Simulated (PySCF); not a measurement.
singlet methylene (CH2), singlet, geometry from GFN2-xTB; CCSD/6-311G** run with PySCF.

A correct input:

The PySCF input:
```python
from pyscf import gto, scf, cc

mol = gto.Mole()
mol.atom = '''
    C     0.004039    0.001241    0.164635
    H     0.000296    0.877908   -0.500855
    H    -0.024531   -0.885353   -0.486957
'''
mol.basis = '6-311g**'
mol.charge = 0
mol.spin = 0
mol.verbose = 4
mol.build()

mf = scf.RHF(mol)
mf.kernel()

mycc = cc.CCSD(mf)
mycc.kernel()
print('E(CCSD) = %.10f' % mycc.e_tot)
```

It converges to -39.04900 Eh.

Edit:
```diff
 mf = scf.RHF(mol)
-mf.kernel()
```

**Question.** What happens when this is run?

**Answer.** The SCF wasn't run ahead of the correlated step. The program accepts it and gives the same energy as the correct input, -39.04900 Eh, so here the slip does no harm.

Edit:
```diff
 mol.atom = '''
-    C     0.004039    0.001241    0.164635
-    H     0.000296    0.877908   -0.500855
-    H    -0.024531   -0.885353   -0.486957
+C     0.00403916    0.00124078    0.16463541
+Hh     0.00029648    0.87790816   -0.50085524
+H    -0.02453143   -0.88535285   -0.48695721
 '''
```

**Question.** What does the program do after this edit?

**Answer.** The element symbol of atom 2 was typed as Hh. The program stops before any SCF cycle: `RuntimeError: Unsupported atom symbol HH`.

Edit:
```diff
 mf = scf.RHF(mol)
+mf.max_cycle = 2
 mf.kernel()
```

**Question.** What happens when this is run?

**Answer.** The correlated step ran on an unconverged SCF. The SCF stops after 2 cycles with `SCF not converged.`, but the program carries on: CCSD converges on those orbitals and gives -39.04892 Eh, against -39.04900 Eh for the correct input.
